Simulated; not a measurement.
Reactions of CH₈AlNSi₂, SMILES `[SiH3][SiH2][N]1[CH2][AlH]1`.

Computed with an electronic-structure code on PBE0-D4/def2-TZVP structures; ΔE is electronic, products minus reactants. CCSD(T)/CBS is the MP2 limit (def2-TZVPP, def2-QZVPP) plus CCSD(T) − MP2 in def2-TZVPP, frozen cores. This one scheme is used for every species. Functionals use def2-TZVPP. Elements past krypton have def2 core potentials. For Ga, Ge, In outer-core shells are correlated without core-valence functions, which leaves a few kJ/mol of doubt a bond. Scalar relativity is left out up to krypton. One conformer a species, not always the lowest.

```
                                                                                              reaction  CCSD(T)/CBS(def2) (kcal/mol)
            `[SiH3][SiH2][N]1[CH2][AlH]1` + `[OH][InH2]` → `[SiH3][O][InH2]` + `[SiH3][N]1[CH2][AlH]1`                             ?
                                   `[SiH3][SiH2][N]1[CH2][AlH]1` + H₂ → `[SiH3][N]1[CH2][AlH]1` + SiH₄                          -5.0
           `[SiH3][SiH2][N]1[CH2][AlH]1` + `[SiH3]OBCl` → `[SiH3][SiH2]OBCl` + `[SiH3][N]1[CH2][AlH]1`                             ?
                        `[SiH3][SiH2][N]1[CH2][AlH]1` + `CBO` → `CBO[SiH2][SiH3]` + `[CH2]1[NH][AlH]1`                          -0.9
`[SiH3][SiH2][N]1[CH2][AlH]1` + `[OH][Ga]([F])[F]` → `[F][Ga]([F])[O][SiH3]` + `[SiH3][N]1[CH2][AlH]1`                         -23.1
                                             `[SiH3][SiH2][N]1[CH2][AlH]1` → `C=[N][Al]([SiH3])[SiH3]`                             ?
                                               `[SiH3][SiH2][N]1[CH2][AlH]1` → `[AlH2][SiH]1C[SiH2]N1`                         -38.8
                       `[SiH3][SiH2][N]1[CH2][AlH]1` + `C#CN` → `C#CN[SiH3]` + `[SiH3][N]1[CH2][AlH]1`                         -12.2
        `[SiH3][SiH2][N]1[CH2][AlH]1` + `N[BH][GeH3]` → `[SiH3][N]1[CH2][AlH]1` + `N[B]([SiH3])[GeH3]`                           2.6
```

Problem. Fill in the missing values. (An estimate is asked.)

Solution. Computed: `[SiH3][SiH2][N]1[CH2][AlH]1` + `[OH][InH2]` → `[SiH3][O][InH2]` + `[SiH3][N]1[CH2][AlH]1`: -25.8 kcal/mol; `[SiH3][SiH2][N]1[CH2][AlH]1` + `[SiH3]OBCl` → `[SiH3][SiH2]OBCl` + `[SiH3][N]1[CH2][AlH]1`: +1.7 kcal/mol; `[SiH3][SiH2][N]1[CH2][AlH]1` → `C=[N][Al]([SiH3])[SiH3]`: -8.3 kcal/mol.

Largest T1 diagnostic: 0.017, for `[OH][InH2]`.

Wall times of runs on species here (2 to 14 atoms): PBE0-D4/def2-TZVPP single point (19 runs), 0.05 to 5.5 s each on 2 to 4 threads; MP2/def2-QZVPP single point (14 runs), 6.5 to 51 s each on 2 to 4 threads; PBE0-D4/def2-TZVP relaxation (19 runs), 0.15 s to 7.6 min each on 2 to 4 threads; CCSD(T)/def2-TZVPP single point (19 runs), 0.1 s to 18 min each on 2 to 4 threads, plus one NVIDIA H100 GPU for one of the runs. They ran on various AMD EPYC, Arm Neoverse and Intel Xeon processors (where recorded). Some hosts and some GPUs were shared, so the times are rough. The program was a development build.
